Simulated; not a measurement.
Results of a calculation; reference values are marked as such.
Fractional charge and spin in the 6p shell of fermium: the spin-up occupation runs from 2 to 3 and the spin-down occupation from 2 to 3; the fullest corner is Fm2+, [Hg] 5f(up 6, down 6) 6p(up 3, down 3). Code: a radial shooting solver on a logarithmic mesh with Libxc functionals. Model: scalar-relativistic Kohn-Sham, PBE, spin-polarised, spherical densities, finite nucleus; Fermi nuclear charge, rms radius of each element as measured or else 0.836 A^(1/3) + 0.57 fm. Energy (eV) above the fullest corner. The planes named below are the two flat planes that join the four corners, with an edge along up + down = one added electron.

| down \ up | 2 | 2.25 | 2.5 | 2.75 | 3 |
|---|---|---|---|---|---|
| 2 | 104.618 | 88.660 | 73.516 | 59.179 | 45.640 |
| 2.25 | 88.660 | 73.565 | 59.276 | 45.783 | 33.079 |
| 2.5 | 73.516 | 59.276 | 45.830 | 33.172 | 21.291 |
| 2.75 | 59.179 | 45.783 | 33.172 | 21.337 | 10.268 |
| 3 | 45.640 | 33.079 | 21.291 | 10.268 | 0.000 |

Corners above the fullest one (they belong to Fm3+ and the next ion): (up 3, down 2) 45.640 eV, (up 2, down 3) 45.640 eV, (up 2, down 2) 104.62 eV. With half an added electron in each spin the energy lies 0.190 eV from the planes, and with half an added electron in spin up alone -1.613 eV. The planes are only a guide here: the flat-plane condition holds for ground states with one frontier orbital, while this shell lies below other occupied shells, so the corners above the fullest one are inner-hole states and not the ground states of those ions.

Cost: 15 timed runs behind this took 0.44 to 0.47 s of wall time each (median 0.46 s), on one thread (processor not recorded).
